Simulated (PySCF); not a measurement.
Species: decaborane(14), B10H14, charge 0, multiplicity 1, gas phase. Level: ωB97X-D3(BJ)/def2-SVP // B3LYP-D3(BJ)/def2-SVP (PySCF).  1 Ha = 27.2114 eV.

```tsv
state (all at the geometry of the parent)	total energy (Ha)
parent, N electrons	-257.07092
N − 1 electrons	-256.68752
N + 1 electrons	-257.11039
```

The lowest singlet excitation (Tamm–Dancoff, same level and geometry) is 5.21 eV; the HOMO lies at -10.72 eV against the vacuum level. Excitations are Tamm–Dancoff values on a coarser integration grid. The basis has no diffuse functions, so Rydberg states are missing or too high.

### Question
Work out the vertical ionisation energy, the vertical electron affinity and the fundamental gap. How much is the lowest singlet exciton bound, and how far is −ε(HOMO) from the ionisation energy?

### Answer
IE = E(N − 1) − E(N) = 0.38340 Ha = 10.43 eV. EA = E(N) − E(N + 1) = 0.03947 Ha = 1.07 eV. Both are measured against an electron at rest far away. Fundamental gap IE − EA = 9.36 eV. The basis has no diffuse functions, which puts the anion too high, so the affinity is too small and the gap too large. Exciton binding = fundamental gap − S1 = 9.36 − 5.21 = 4.15 eV for the lone molecule; screening in a film lowers it. IE − (−ε(HOMO)) = 10.43 − 10.72 = -0.29 eV, which is zero for the exact functional.
